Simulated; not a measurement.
The numbers below are computed, except where a source is named.
The dubnium anion Db- inside a hard spherical wall (all orbitals vanish at R), configuration held at [Rn] 5f14 6d4 7s2 and not refilled when levels cross. Level of theory: scalar-relativistic Kohn-Sham, LDA (Slater exchange, Perdew-Wang correlation), spin-polarised, spherical densities, finite nucleus; open shells are filled with parallel spins first (spin-orbit coupling, left out, can overturn this in heavy ions); Fermi nuclear charge, rms radius 5.96 fm (estimated from 0.836 A^(1/3) + 0.57 fm) (a radial shooting solver on a logarithmic mesh with Libxc functionals). Eigenvalues in eV for spin up, with the zero of energy where the potential of the charges vanishes at infinity; a dash marks a level that is unbound or too diffuse for the functional's potential to be trusted. A positive occupied level is held by the wall or, in an anion where self-interaction has pushed it up, behind a barrier. The pressure on the wall is -dE/dV.

\begin{tabular}{lrrrrrrrrr}
R (bohr) & E (hartree) & kinetic (hartree) & e(6p) & e(5f) & e(7s) & e(6d) & e(7p, empty) & e(7d, empty) & pressure (GPa) \\ \hline
20 & -39429.6279 & 49606.000 & -31.462 & -17.498 & -1.883 & 1.764 & 1.899 & 2.457 & 0.00122 \\
12 & -39429.6241 & 49605.998 & -30.886 & -16.913 & -1.448 & 2.254 & 2.761 & 5.056 & 0.0238 \\
10 & -39429.6186 & 49606.017 & -30.497 & -16.516 & -1.174 & 2.582 & 3.281 & 6.696 & 0.111 \\
8 & -39429.5973 & 49606.115 & -29.568 & -15.561 & -0.511 & 3.371 & 4.471 & 9.920 & 0.769 \\
7 & -39429.5641 & 49606.270 & -28.585 & -14.544 & 0.231 & 4.218 & 5.747 & 12.943 & 2.39 \\
4 & -39428.5460 & 49610.213 & -18.197 & -3.278 & 12.514 & 14.944 & 25.745 & 48.231 & 183 \\
3.5 & -39427.6262 & 49613.723 & -13.480 & 2.086 & 21.121 & 20.951 & 39.102 & 67.969 & 501 \\
2.5 & -39420.1553 & 49643.018 & 9.957 & 27.628 & 76.055 & 53.533 & 115.65 & 167.78 & 6590 \\
1.5 & -39332.2861 & 49953.792 & 180.62 & 156.97 & 473.66 & 278.99 & 588.71 & 703.66 & 297000 \\
\end{tabular}

Time and hardware: 9 timed runs behind this needed 0.24 to 0.36 s of wall time each (median 0.26 s), on one thread (processor not recorded).
